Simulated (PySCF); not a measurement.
Intended: IRb, charge -1, doublet, at the geometry of the source list (a state made from the parent by changing its charge; the spin is typed, not shown lowest) (core potentials on I, Rb) (in this run its highest filled SCF level lies above zero, so its values depend strongly on the basis, on diffuse functions most of all), SCAN/def2-SV(P) (PySCF).

Here is a job for PySCF.
```python
from pyscf import gto, scf, dft

mol = gto.Mole()
mol.atom = '''
    Rb   -1.08960000   -0.77400000   -0.92830000
    I     1.08960000    0.77400000    0.92830000
'''
mol.basis = 'def2-sv(p)'
mol.ecp = {'I': 'def2-sv(p)', 'Rb': 'def2-sv(p)'}
mol.charge = -1
mol.spin = 1
mol.verbose = 3
mol.build()

mf = dft.UKS(mol)
mf.xc = 'scan'
mf.grids.level = 0
mf.kernel()
mf.analyze()
```

Output, abridged:

```
converged SCF energy = -322.010839789559  <S^2> = 0.75017976  2S+1 = 2.0001798
**** MO energy ****
                             alpha | beta                alpha | beta
MO #1   energy= -6.59343811717956  | -6.59327645052368  occ= 1 | 1
MO #2   energy= -4.59468695990113  | -4.59445641967459  occ= 1 | 1
MO #3   energy= -4.59399197545597  | -4.59384514534873  occ= 1 | 1
MO #4   energy= -4.59375395563632  | -4.59366789934722  occ= 1 | 1
MO #5   energy= -1.62943162713475  | -1.62923611807917  occ= 1 | 1
MO #6   energy= -1.62768319246916  | -1.62751850325241  occ= 1 | 1
MO #7   energy= -1.62746772463106  | -1.62730213409202  occ= 1 | 1
MO #8   energy= -1.62714981104321  | -1.627085739473    occ= 1 | 1
MO #9   energy= -1.62713684196184  | -1.62703677929735  occ= 1 | 1
MO #10  energy= -1.10111599260677  | -1.10060932492465  occ= 1 | 1
MO #11  energy= -0.477718610545127 | -0.477098063438701 occ= 1 | 1
MO #12  energy= -0.477682441612124 | -0.477066161479612 occ= 1 | 1
MO #13  energy= -0.476867309506964 | -0.476939678225802 occ= 1 | 1
MO #14  energy= -0.433435938139993 | -0.432569813198195 occ= 1 | 1
MO #15  energy= -0.0663022308029495 | -0.0647295756030368 occ= 1 | 1
MO #16  energy= -0.0584892950405533 | -0.0583737505640558 occ= 1 | 1
MO #17  energy= -0.0582293754771991 | -0.0580398155418201 occ= 1 | 1
MO #18  energy= 0.0252111223771614 | 0.0390695028589532 occ= 1 | 0
MO #19  energy= 0.0652734957935319 | 0.0687754862334315 occ= 0 | 0
MO #20  energy= 0.0654853397990929 | 0.0688949183835845 occ= 0 | 0
MO #21  energy= 0.0837236362681262 | 0.0854978180339128 occ= 0 | 0
MO #22  energy= 0.112641338412641  | 0.109295565873536  occ= 0 | 0
MO #23  energy= 0.113027634583499  | 0.109975971800536  occ= 0 | 0
MO #24  energy= 0.114272747321841  | 0.116923206781017  occ= 0 | 0
MO #25  energy= 0.143838804882836  | 0.140415214027875  occ= 0 | 0
MO #26  energy= 0.144657401773008  | 0.141042653784129  occ= 0 | 0

WARN: System has nonzero charge -1; the dipole moment is origin-dependent.
Location of origin: [0. 0. 0.]

Dipole moment(X, Y, Z, Debye):  1.86730,  1.31635,  1.63212
```

Question: What went wrong, and how is it mended?

Answer: grids.level = 0 is too coarse. The run ends without an error, but with the wrong result: -322.01084 Eh against -322.02137 Eh for the correct input (6.61 kcal/mol). Mend: leave the default.
```diff
 mf.xc = 'scan'
-mf.grids.level = 0
 mf.kernel()
```
